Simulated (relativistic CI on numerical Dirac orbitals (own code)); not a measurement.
Computed by Dirac-Coulomb-Breit CI, separate exchange-only KLI orbitals for each configuration, QED by a radiative potential, unscaled Slater integrals (own radial code, finite nucleus).

Configurations in the expansion (outside the closed core [Ar] 3d10 4s2): 4p⁶4d¹⁰4f¹⁴, 4p⁶4d¹⁰4f¹³5s, 4p⁶4d¹⁰4f¹²5s², 4p⁶4d¹⁰4f¹³5p, 4p⁶4d¹⁰4f¹²5s5p, 4p⁶4d⁹4f¹⁴5s, 4p⁶4d⁹4f¹³5s², 4p⁶4d¹⁰4f¹³5d, 4p⁶4d¹⁰4f¹²5s5d, 4p⁶4d¹⁰4f¹²5p², 4p⁶4d⁹4f¹³5s5p, 4p⁶4d⁹4f¹⁴5p, 4p⁶4d¹⁰4f¹³5f, 4p⁶4d¹⁰4f¹²5p5d, 4p⁶4d⁸4f¹⁴5s², 4p⁶4d¹⁰4f¹³6s, 4p⁶4d¹⁰4f¹³5g, 4p⁶4d⁹4f¹³5s5d, 4p⁶4d⁹4f¹³5p², 4p⁵4d¹⁰4f¹³5s², 4p⁶4d¹⁰4f¹²5d², 4p⁶4d⁹4f¹⁴5d, 4p⁶4d¹⁰4f¹³6p, 4p⁶4d⁸4f¹⁴5s5p, 4p⁵4d¹⁰4f¹⁴5s, 4p⁶4d⁹4f¹³5p5d, 4p⁶4d¹⁰4f¹³6d, 4p⁵4d¹⁰4f¹³5s5p, 4p⁶4d⁹4f¹⁴5f, 4p⁶4d⁸4f¹⁴5s5d, 4p⁶4d⁸4f¹⁴5p², 4p⁶4d¹⁰4f¹³6f, 4p⁵4d⁹4f¹⁴5s², 4p⁶4d⁹4f¹³5d², 4p⁶4d⁹4f¹⁴6s, 4p⁶4d¹⁰4f¹³7s. Levels of other configurations are missing.

At this charge energies of transitions that change n are usually good to better than 1 %, and those within a shell (Δn = 0) to a few per cent.

Outline of the computed level scheme of Ts LVIII. Lowest level of each configuration: 4p⁶4d¹⁰4f¹⁴ ¹S0 at 0.00 eV; 4p⁶4d¹⁰4f¹³5s ³F°4 at 447.14 eV; 4p⁶4d¹⁰4f¹³5p ³D3 at 572.09 eV; 4p⁶4d¹⁰4f¹²5s² ³H6 at 907.71 eV; 4p⁶4d¹⁰4f¹²5s5p ⁵G°6 at 1018.54 eV; 4p⁶4d⁹4f¹⁴5s ³D3 at 1023.78 eV.

Some strong electric-dipole decays among the lowest 45 levels: 4p⁶4d⁹4f¹⁴5s ¹D2 → 4p⁶4d¹⁰4f¹³5s ¹F°3 (7.5e+12 s⁻¹); 4p⁶4d¹⁰4f¹³5p ³G5 → 4p⁶4d¹⁰4f¹³5s ³F°4 (6.6e+12 s⁻¹); 4p⁶4d¹⁰4f¹³5p ³G4 → 4p⁶4d¹⁰4f¹³5s ³F°3 (6.6e+12 s⁻¹); 4p⁶4d⁹4f¹⁴5s ³D3 → 4p⁶4d¹⁰4f¹³5s ³F°4 (6.1e+12 s⁻¹); 4p⁶4d¹⁰4f¹³5p ³D1 → 4p⁶4d¹⁰4f¹³5s ³F°2 (5.9e+12 s⁻¹); 4p⁶4d¹⁰4f¹³5p ¹D2 → 4p⁶4d¹⁰4f¹³5s ¹F°3 (4.9e+12 s⁻¹); 4p⁶4d¹⁰4f¹³5p ³F2 → 4p⁶4d¹⁰4f¹³5s ³F°2 (4.8e+12 s⁻¹); 4p⁶4d¹⁰4f¹³5p ¹F3 → 4p⁶4d¹⁰4f¹³5s ¹F°3 (4.7e+12 s⁻¹).

LS names give the leading component of a level, which can be under half, so a name can repeat, a term be missing and a line seem to break the LS rules.

The calculation behind this needed 12 s (wall time) on one thread (processor not recorded).
